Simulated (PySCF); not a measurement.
A PySCF script (with the pyscf-properties extension) for the NMR shieldings of SMILES FC([C@](C(C)=O)(C)[GeH3])(F)F, C5H9F3GeO, on a GFN2-xTB geometry:

```python
import basis_set_exchange as bse
import numpy as np
from pyscf import gto, dft
from pyscf.prop import nmr

atoms = """
C     2.238221    0.385972    0.397190
C     0.941751   -0.245195    0.795685
O     0.803745   -0.908329    1.794632
C    -0.265920   -0.056478   -0.103166
C     0.033823   -0.153062   -1.594772
Ge   -1.621213   -1.384486    0.571706
C    -0.892336    1.274866    0.198296
F    -2.084483    1.397895   -0.414368
F    -1.132550    1.443170    1.507624
F    -0.163887    2.338652   -0.188893
H     2.951479    0.308465    1.213799
H     2.636637   -0.136148   -0.471497
H     2.091037    1.429061    0.126359
H     0.489299   -1.117262   -1.813929
H     0.699670    0.642087   -1.928634
H    -0.897228   -0.078436   -2.156626
H    -0.992284   -2.733291    0.489610
H    -2.777588   -1.331969   -0.379779
H    -2.067976   -1.066260    1.949302
"""
names = dict.fromkeys(["C", "O", "Ge", "F", "H"], "pcSseg-1")
basis = {el: gto.basis.parse(bse.get_basis(n, elements=[el], fmt="nwchem")) for el, n in names.items()}
mol = gto.M(atom=atoms, basis=basis, charge=0, verbose=0)
mf = dft.RKS(mol, xc="PBE0")
mf.grids.level = 2
mf.grids.alignment = dft.numint.BLKSIZE   # the property module wants whole blocks of grid points
mf.conv_tol = 1e-9
mf.kernel()

calc = nmr.RKS(mf)   # GIAO
C = mf.mo_coeff
Co = C[:, mf.mo_occ > 0]
resp = mf.gen_response(singlet=True, hermi=2)
def vind(x):   # induced exchange potential for any number of trial vectors
    d = np.einsum("pi,xij,qj->xpq", C, 2 * x.reshape(-1, C.shape[1], Co.shape[1]), Co, optimize=True)
    return np.einsum("xpq,pi,qj->xij", resp(d - d.transpose(0, 2, 1)), C, Co, optimize=True).ravel()
mo1, _ = nmr.rhf.solve_mo1(calc, with_cphf=vind)
sigma = calc.kernel(mo1)
for i, s in enumerate(sigma):   # ppm
    print("%2d %-2s %9.2f" % (i, mol.atom_pure_symbol(i), np.trace(s) / 3))
```

Question: What are the results?

Answer: 
```
 0 C     158.38
 1 C     -28.02
 2 O    -377.65
 3 C     128.62
 4 C     170.39
 5 Ge   1530.89
 6 C      50.47
 7 F     244.87
 8 F     244.11
 9 F     264.84
10 H      29.45
11 H      29.35
12 H      28.88
13 H      30.41
14 H      29.72
15 H      29.85
16 H      28.11
17 H      28.14
18 H      27.38
```

These numbers come from an equivalent density-fitted implementation of the same equations, which agrees with the script to about 0.01 ppm for H and up to a few tenths of a ppm for heavy atoms, so last digits may differ.

Relativistic effects, spin–orbit coupling among them, are left out; they matter for Ge and for the light atoms bonded to it.

Size and cost of the density-fitted run: 239 basis functions, 77 s wall time on 1 thread of an Intel Xeon Platinum 8259CL, shared host; peak memory 1 GiB.
